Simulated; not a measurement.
The gradient vanishes at this geometry of [AlH4]−.

```xyz
5

Al     0.0000     0.0000     0.0000
H      1.7124     0.0000     0.0000
H      0.0000     1.7124     0.0000
H     -1.7124     0.0000     0.0000
H      0.0000    -1.7124     0.0000
```
Charge -1, spin multiplicity 1.

Task: Is this stationary point a minimum or a saddle point for PBE/def2-TZVPD, restricted? Give the evidence from the Hessian.

Result: First-order saddle, 1137i cm⁻¹. Modes (cm⁻¹): 1137i, 763, 870, 870, 1075, 1148 (the lowest ones). The lowest imaginary mode moves mainly H2, H3, H4, H5. Stepping along it and relaxing lowers the energy by 50.2 kcal/mol: the bonds are kept, in a shape that is tetrahedral (that point against this one: Al–H 1.66 against 1.71 Å; sorted bond angles differing by up to 71°), and the point group is then Td (minimum).
